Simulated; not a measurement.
Cost and result up the ladder for cis-ZrF2(guanMe)2 (C₁₀H₂₄F₂N₆Zr) (43 atoms). The state is a singlet with charge 0. Geometry: PBE-D4/def2-SVP.

```xyz
43

Zr    0.1075   -1.8274    0.4319
F     0.3687   -3.4265   -0.6585
F    -0.0029   -2.7917    2.1268
N    -1.0784   -0.6805   -1.1108
C    -0.7231    0.1896   -2.2091
C    -2.1274   -0.4735   -0.2936
N    -3.2654    0.2239   -0.6554
C    -3.7807    0.1854   -2.0110
C    -4.0220    1.0003    0.3077
N    -1.9306   -1.0232    0.9229
C    -2.9919   -1.4700    1.8000
H    -1.0688    1.2384   -2.0549
H    -1.1265   -0.1502   -3.1912
H     0.3819    0.2045   -2.3094
H    -3.2671   -0.6060   -2.5851
H    -4.8663   -0.0592   -1.9937
H    -3.6594    1.1530   -2.5500
H    -3.4288    1.1381    1.2291
H    -4.9951    0.5303    0.5793
H    -4.2380    2.0085   -0.1110
H    -2.6281   -2.3390    2.3843
H    -3.3058   -0.6989    2.5410
H    -3.9041   -1.7847    1.2431
N     2.0537   -1.1029   -0.4235
C     3.1787   -1.7705   -1.0430
C     2.1585   -0.0534    0.4179
N     3.2018    0.8541    0.4009
C     3.8887    1.2029   -0.8276
C     3.6863    1.4769    1.6184
N     1.1205    0.0075    1.2724
C     0.6437    1.2282    1.8823
H     4.1077   -1.7013   -0.4319
H     3.4200   -1.3783   -2.0580
H     2.9295   -2.8431   -1.1706
H     3.3058    0.8515   -1.6974
H     3.9797    2.3094   -0.9045
H     4.9147    0.7731   -0.8912
H     3.2514    0.9699    2.4977
H     3.4448    2.5631    1.6770
H     4.7926    1.3719    1.6798
H    -0.4582    1.1632    1.9969
H     1.0590    1.4051    2.9016
H     0.8731    2.1316    1.2705
```

The program on 2 threads of AMD EPYC 7R13 on a shared host and a share (18 GiB) of an NVIDIA H100 80GB HBM3. Times are rough, and most runs start from the orbitals of an earlier one. PBE0-D4/def2-TZVP serves as the yardstick here, not as an exact answer. Differences are given only for rows in sets of like size (and for xTB, whose basis is part of the method), since another set adds its own error. Binding counts from free atoms at the same level (Zr triplet, F doublet, N quartet, C triplet, H doublet; other spins of the atoms weren't run), without zero-point energy or a counterpoise term.

In the def2 sets Zr takes a core potential; there is no spin–orbit coupling. Correlated methods freeze 18 core orbitals; core or outer-core shells of Zr are correlated, in sets that lack core-valence functions. The rows differ in basis, and correlated rows in double-zeta sets carry the largest basis error. Single mean-field runs in def2-SVP, def2-TZVP are fitted with def2-universal-jkfit.

Correlated methods converge slowly with the basis, most of all in double-zeta sets.

| level | functions | wall time | binding energy per atom (eV) | difference from PBE0-D4/def2-TZVP (eV) |
| --- | --- | --- | --- | --- |
| PBE0-D4/def2-SVP | 403 | 9 s | 4.36 | – |
| HF/def2-TZVP | 742 | 9 s | 3.00 | -1.30 |
| MP2/def2-SVP | 403 | 9.5 s | 4.14 | – |
| PBE0-D4/def2-TZVP | 742 | 10 s | 4.30 | 0.00 |
| LDA (SPW92)/def2-TZVP (with forces) | 742 | 14 s | 4.94 | 0.65 |
